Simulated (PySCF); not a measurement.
Cf⁹¹⁺: ionisation energy

Cf⁹¹⁺ [He] 2s2 2p3 [2p1/2^2 2p3/2^1, M_J = 3/2] → Cf⁹²⁺ [He] 2s2 2p2 [2p1/2^2, M_J = 0], as a difference of total energies. Calculation: PySCF 2.14, in an uncontracted even-tempered set (16 s from 96 bohr⁻², ratio 2.4; 14 p from 120 bohr⁻², ratio 2.4; 5 d from 410 bohr⁻², ratio 2.6; 4 f from 610 bohr⁻², ratio 2.6); the two-component X2C-1e Hamiltonian. Correlated levels: nothing frozen; the 26 highest virtual spinors dropped. "Screened" scales the spin-orbit matrix elements by Boettger's factors to mimic the two-electron term; Breit and QED terms are absent.

| method | ionisation energy (eV) |
| --- | --- |
| GHF (spin-free) | 31974.2 |
| GMP2 (spin-free) | 31974.9 |
| GHF (screened spin-orbit) | 30488.9 |
| GMP2 (screened spin-orbit) | 30489.7 |

For this ion Breit and QED terms and the two-electron picture change, all absent here, outweigh the correlation shift from GHF to GMP2.

The spin-free rows relax to the high-spin LS determinant and lack the spin-orbit shift.

The labels give the starting determinants; with spin-orbit coupling the two ends relaxed to ⟨J²⟩ = 3.75, ⟨L²⟩ = 2.68, ⟨S²⟩ = 1.46 and ⟨J²⟩ = 0.00, ⟨L²⟩ = 1.33, ⟨S²⟩ = 1.33.

For comparison: 30500 ± 300 eV (theoretical estimate listed by NIST; NIST Atomic Spectra Database, ionization energies).
